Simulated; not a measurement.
`[Li-]1[O]C=CC=[O+]1` + HBr → `[Li][Br]` + `O=C/C=C\O` at 298.15 K and 1 bar (ligand exchange at a Li–O bond).

Gas-phase electronic energies from the program, PBE0-D4/def2-TZVP geometries. CCSD(T)/CBS adds triple-zeta CCSD(T) − MP2 to the extrapolated MP2 energy (def2 sets, frozen cores). For Br, Li outer-core shells are correlated without core-valence functions, which leaves a few kJ/mol of doubt a bond. Scalar relativity is left out up to krypton. One conformer a species, not always the lowest.

| species | CCSD(T)/CBS energy (Eh) | H − E (kJ/mol) | S (J/(mol·K)) |
| --- | --- | --- | --- |
| `[Li-]1[O]C=CC=[O+]1` | -273.87736 | 170.1 | 300.7 |
| HBr | -2573.91920 | 24.6 | 198.6 |
| `[Li][Br]` | -2580.90160 | 12.6 | 224.1 |
| `O=C/C=C\O` | -266.88308 | 192.4 | 289.0 |

H − E and S are ideal-gas, rigid-rotor, harmonic terms from PBE0-D4/def2-TZVP, for one conformer and one mirror image of each species. 1 Eh = 2625.50 kJ/mol, R = 8.31446 J/(mol·K).

Problem. By hand: ΔE, ΔH, ΔS and ΔG.

Solution. ΔE = (-2580.90160) + (-266.88308) − (-273.87736) − (-2573.91920) = 0.01188 Eh = 31.2 kJ/mol. Δ(H − E) = 12.6 + 192.4 − 170.1 − 24.6 = 10.3, so ΔH = 41.5 kJ/mol. ΔS = 224.1 + 289.0 − 300.7 − 198.6 = 13.8 J/(mol·K). ΔG = 41.5 − 298.15 × (13.8)/1000 = 37.4 kJ/mol.

Problem. By hand: the equilibrium constant, and the temperature at which ΔG would vanish if ΔH and ΔS stayed fixed.

Solution. log₁₀ K = −ΔG/(RT ln 10) = -6.6. ΔG = 0 at ΔH/ΔS = 3007 K, far beyond where these terms or the molecules hold.

The number of gas molecules stays the same, so ΔS is small and ΔH decides. A doubt of 5 kJ/mol in ΔE shifts log₁₀ K by 0.9 here. Other conformers and mirror images would add mixing entropy, several J/(mol·K) or more a flexible species. These are equilibria of isolated gas molecules and say nothing of rates. Largest T1 diagnostic: 0.018 (customary marks: 0.02 for closed shells, 0.045 for open ones).

Wall times of runs on species here (2 to 9 atoms): PBE0-D4/def2-TZVP relaxation (4 runs), 2 to 27 s each; PBE0-D4/def2-TZVP vibrational analysis (4 runs), 3.5 s to 3.9 min each. They ran on 2 threads of AMD EPYC 7R13 (where recorded). Some hosts were shared, so the times are rough. The program was a development build.
